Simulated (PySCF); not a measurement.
# AtF: mean field, correlation and small terms against distance

State: ¹Σ⁺, singlet, closed shell. RHF-based CCSD(T) in PySCF 2.14 with At cc-pVTZ-PP with ECP60, F cc-pVTZ and At cc-pVQZ-PP with ECP60, F cc-pVQZ (frozen core orbitals: 10; scalar-relativistic core potentials). Correlation energies are extrapolated as n⁻³ (n = 3, 4), Hartree–Fock as (n+1)·exp(−9√n). CV is the change on freezing 4 orbitals instead, in At cc-pwCVTZ-PP with ECP60, F cc-pwCVTZ. All energies in eV from At + F.

```csv
R (Å),HF/CBS,CCSD corr.,(T),CV,total
1.7759,-0.128,-1.582,-0.1507,-0.1508,-2.012
1.8566,-0.603,-1.740,-0.1729,-0.0752,-2.591
1.9374,-0.780,-1.855,-0.1948,-0.0300,-2.860
2.0181,-0.754,-1.942,-0.2166,-0.0039,-2.917
2.0988,-0.593,-2.015,-0.2390,0.0112,-2.836
2.1997,-0.271,-2.094,-0.2687,0.0214,-2.612
2.3006,0.127,-2.167,-0.3013,0.0260,-2.315
```

A fit to the total gives Re = 2.0057 Å, De = 2.919 eV, ωe = 592.9 cm⁻¹, Be = 0.2405 cm⁻¹ (masses 209.9871 and 18.9984 u).

**Question.** At R = 2.0181 Å the CCSD correlation energy is -0.390731 hartree in the smaller basis and -0.431219 in the larger. Extrapolate it.

**Answer.** (4³·E4 − 3³·E3)/(4³ − 3³) = -0.46076 hartree; the larger basis holds 93.6 % of it.

The T1 diagnostic is 0.015. The open-shell atoms are computed with UHF. Spin–orbit coupling, excitations beyond (T) and corrections to the Born–Oppenheimer picture are left out, and spin–orbit coupling matters for open p, d or f shells this heavy.
